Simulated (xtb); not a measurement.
boron monoxide dimer (B2O2), singlet, from a rough starting geometry.

Here is a job for xtb.
```
$ xtb mol.xyz --gfn 2 --opt vtight --json

# file mol.xyz
4

O     -1.96423789    -0.03317461    -0.27035360
B     -0.76047119    -0.00047904    -0.08483907
B      0.85412342     0.00019663     0.06242070
O      1.97473442    -0.01073666     0.33253251
```

Task: What does this run give for the dipole moment, HOMO-LUMO gap, total energy at the end of the optimisation?

Result: 
- dipole moment: 0.01 D, in effect zero (linear O=B–B=O has none by symmetry; the remainder is a slight bend left by the optimisation)
- HOMO-LUMO gap: 5.75 eV
- total energy at the end of the optimisation: -10.6953 Eh
